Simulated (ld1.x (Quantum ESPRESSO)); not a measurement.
## silver (Ag): excitation energies, all-electron against PAW

| Property | Result |
| --- | --- |
| Element | silver |
| Generator | ld1.x (Quantum ESPRESSO) 7.5 |
| Type | PAW |
| Functional | LDA (PZ) |
| Relativity | scalar-relativistic |
| Frozen core | [Ar] 3d10 |
| Valence charge | 19 |
| Reference configuration | 4s2 4p6 4d10 5s0.75 5p0.25 |
| Partial waves | 4s (bound): rcut 1.20, rcutus 1.40 bohr; 5s (bound): rcut 1.20, rcutus 1.40 bohr; 4p (bound): rcut 1.40, rcutus 1.70 bohr; 5p (bound): rcut 1.40, rcutus 1.70 bohr; 4d (bound): rcut 1.20, rcutus 1.60 bohr; 4d channel at 4.25 Ry: rcut 1.20, rcutus 1.60 bohr |
| Local potential | all-electron potential smoothed inside 1.60 bohr (lloc = -1) |
| Core correction | Bessel-smoothed model core inside 1.05 bohr |
| Augmentation charge | BESSEL, radius 1.15 bohr |

Energies are relative to the spin-unpolarised reference configuration 4s2 4p6 4d10 5s0.75 5p0.25; without spin polarisation the order of configurations can differ from experiment. Spin-polarised rows fill each open shell by Hund’s rule, majority spin first.

Its overlap operator is not positive definite in a basis up to 400 Ry (lowest eigenvalue s -0.13, p -1.02), so the file is unfit for use: the generalised eigenproblem breaks down once the basis is large enough, and its test numbers describe a broken file.

```tsv
valence configuration	charge	ΔE all-electron (eV)	error AE − PS (meV)
4s2 4p6 4d10 5s1 5p0	0	-0.973	+0.3
4s2 4p6 4d10 5s0 5p0	+1	7.129	-1.3
4s2 4p6 4d9 5s0 5p0	+2	29.512	-4.6
4s2 4p6 4d10 5s0 5p1	0	3.048	-0.5
4s2 4p6 4d8 5s0 5p0	+3	65.946	-13
4s2 4p6 4d9 5s1 5p0	+1	12.405	0.0
4s2 4p6 4d10 5s0.5 5p0	+0.5	2.212	-0.5
4s2 4p6 4d10 5s0.75 5p0.25 (spin-polarised)	0	-0.132	+0.1
4s2 4p6 4d10 5s1 5p0 (spin-polarised)	0	-1.122	+0.4
```

Levels in the configuration 4s2 4p6 4d9 5s0 5p0:

```json
{"level": "4s", "all-electron (eV)": "-117.648", "pseudo (eV)": "-117.655"}
{"level": "4p", "all-electron (eV)": "-81.103", "pseudo (eV)": "-81.106"}
{"level": "4d", "all-electron (eV)": "-29.147", "pseudo (eV)": "-29.150"}
```

The ghost test of this file was not conclusive.

Time and hardware: the calculation behind this took 3 s of wall time on one thread (processor not recorded).
